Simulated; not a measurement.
Reactions of BH₇OSSi₂, SMILES `BO[SiH2]S[SiH3]`.

Calculated with an electronic-structure code (gas phase, PBE0-D4/def2-TZVP geometries, no zero-point term in ΔE). CCSD(T)/CBS is the MP2 limit (def2-TZVPP, def2-QZVPP) plus CCSD(T) − MP2 in def2-TZVPP, frozen cores. This one scheme is used for every species. Functionals use def2-TZVPP. B3LYP here is the variant with VWN-RPA as its local correlation; programs differ in this. Scalar relativity is left out up to krypton. Each species was taken in one conformer, which may not be the lowest.

```json
{"reaction": "`BO[SiH2]S[SiH3]` + `[NH2][AlH][OH]` → `B[O][AlH][NH2]` + `O[SiH2]S[SiH3]`", "CCSD(T)/CBS(def2) (kJ/mol)": "-7"}
{"reaction": "`BO[SiH2]S[SiH3]` + `[NH2][Zn][OH]` → `[NH2][Zn][O][SiH3]` + `BO[SiH2]S`", "CCSD(T)/CBS(def2) (kJ/mol)": "-46"}
{"reaction": "`BO[SiH2]S[SiH3]` + `N[SiH2]CO` → `BN[SiH2]CO` + `O[SiH2]S[SiH3]`", "CCSD(T)/CBS(def2) (kJ/mol)": "?"}
{"reaction": "`BO[SiH2]S[SiH3]` + `[CH3][AlH][SH]` → `[CH3][AlH][S][SiH3]` + `BO[SiH2]S`", "CCSD(T)/CBS(def2) (kJ/mol)": "2"}
```

Q: Fill in the missing values. (Best estimate.)

A: the program gave: `BO[SiH2]S[SiH3]` + `N[SiH2]CO` → `BN[SiH2]CO` + `O[SiH2]S[SiH3]`: +0.4 kJ/mol.

Largest T1 diagnostic: 0.017, for `[NH2][Zn][OH]`.

Wall times of runs on species here (6 to 13 atoms): PBE0-D4/def2-TZVPP single point (11 runs), 2.1 to 6 s each; PBE0-D4/def2-TZVP vibrational analysis (7 runs), 62 s to 3.1 min each. They ran on 2 to 4 threads of various AMD EPYC, Arm Neoverse and Intel Xeon processors (where recorded). Some hosts were shared, so the times are rough. The program was a development build.
